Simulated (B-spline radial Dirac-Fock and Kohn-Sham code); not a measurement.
Total and shell-resolved photoionisation of Md⁶⁺

System: Md⁶⁺, configuration [Rn] 5f9.

Input file task.json (cfg lists n, l and occupation; rrms is the nuclear radius in fm):

```json
{"items": [{
  "Z": 101,
  "q": 6,
  "cfg": [[1, 0, 2], [2, 0, 2], [2, 1, 6], [3, 0, 2], [3, 1, 6], [3, 2, 10], [4, 0, 2], [4, 1, 6], [4, 2, 10], [4, 3, 14], [5, 0, 2], [5, 1, 6], [5, 2, 10], [5, 3, 9], [6, 0, 2], [6, 1, 6]],
  "A": 258,
  "rrms": 5.8921,
  "do": ["binding", "quiet", "photo", "scan"],
  "hv": [28.3, 45.5, 79.3, 114.0, 213.0, 277.0, 755.0, 1420.0, 1560.0, 1900.0, 2140.0, 2150.0, 2630.0, 2980.0, 3520.0, 3660.0, 10000.0, 14200.0, 15800.0, 20000.0, 28100.0, 34900.0, 38800.0, 103000.0]
}]}
```

Run with: `python xray_run.py task.json out`

The computed values come from a radial finite-basis atomic code: the independent-particle Dirac-Slater model, thresholds from Dirac-Fock.

Computed thresholds (eV): K 145621.7, L1 28498.9, L2 27539.3, L3 21457.2, M1 7549.7, M2 7112.0, M3 5665.7, M4 4994.5, M5 4721.9, N1 2132.7, N2 1929.0, N3 1531.2, N4 1212.3, N5 1142.0, N6 720.5, N7 701.5, O1 576.3, O2 489.7, O3 386.8, O4 257.5, O5 241.9, O6 99.06, O7 96.44, P1 154.2, P2 123.3, P3 102.0.

```tsv
photon energy (eV)	total (b)	K (%)	L (%)	M (%)	N (%)	O (%)	P (%)
114	1.657e+07	–	–	–	–	97.9	2.1
213	620200	–	–	–	–	60.9	39.1
277	666900	–	–	–	–	77.5	22.5
755	4.032e+06	–	–	–	82.7	16.4	0.9
1420	1.995e+06	–	–	–	85.4	13.9	0.7
1560	1.771e+06	–	–	–	86.0	13.3	0.7
1900	1.182e+06	–	–	–	85.2	14.0	0.8
2140	945500	–	–	–	85.1	14.1	0.8
2150	936100	–	–	–	85.1	14.1	0.8
2630	603400	–	–	–	84.2	14.8	0.9
2980	457000	–	–	–	83.8	15.2	1.0
3520	313100	–	–	–	83.2	15.7	1.1
3660	286200	–	–	–	83.0	15.8	1.2
10000	97820	–	–	74.0	20.7	4.8	0.5
14200	40370	–	–	73.8	20.6	5.0	0.7
15800	30780	–	–	73.7	20.5	5.0	0.7
20000	16850	–	–	73.7	20.4	5.1	0.8
28100	22420	–	68.8	22.9	6.4	1.6	0.3
34900	15020	–	73.5	19.4	5.4	1.4	0.2
38800	11480	–	73.8	19.3	5.4	1.4	0.2
103000	897.5	–	74.6	18.5	5.2	1.4	0.3
```

Run: 6.4 s of CPU time on 1 thread of Neoverse-V1 (shared host), peak memory 0.44 GiB.
